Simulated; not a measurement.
Gas-phase electronic energies from the program, PBE0-D4/def2-TZVP geometries. CCSD(T)/CBS is the MP2 limit (def2-TZVPP, def2-QZVPP) plus CCSD(T) − MP2 in def2-TZVPP, frozen cores. This one scheme is used for every species. Functionals use def2-TZVPP. Each species was taken in one conformer, which may not be the lowest. Close contacts that the SMILES don't draw, and that count in the energies: Cl···B 2.15 Å in `BC(F)Cl`.

Reaction (substitution at a C–B bond): `BC(F)BC` + HCl → `BC(F)Cl` + `BC`

```tsv
level	ΔE (kcal/mol)
PBE-D4	14.2
B2PLYP	15.9
```

Question: What does CCSD(T)/CBS give? (An estimate is asked.)

Answer: Computed: +16.9 kcal/mol. The listed levels differ from it by -2.7, -1.0 kcal/mol.

Largest T1 diagnostic among the species: 0.012.

From PBE to PBE0 (25 % exact exchange), in def2-TZVPP and without D4, ΔE moves by +1.7 kcal/mol. In def2-TZVPP, CCSD(T) changes the Hartree–Fock value by −2.4 kcal/mol (the triples alone add −1.3 kcal/mol) and MP2 changes it by −3.1 kcal/mol.

CCSD(T)/CBS has its own doubt, a few kJ/mol and more with outer-core shells, so smaller differences from it don't rank the levels.

Wall-clock times of runs on species here (2 to 12 atoms): PBE0-D4/def2-TZVPP single point (4 runs), 0.2 to 2.9 s each on 2 to 4 threads; PBE0-D4/def2-TZVP vibrational analysis (3 runs), 1.5 to 77 s each on 2 threads. The processor was Arm Neoverse V1 (where recorded). Some hosts were shared, and the program was a development build.
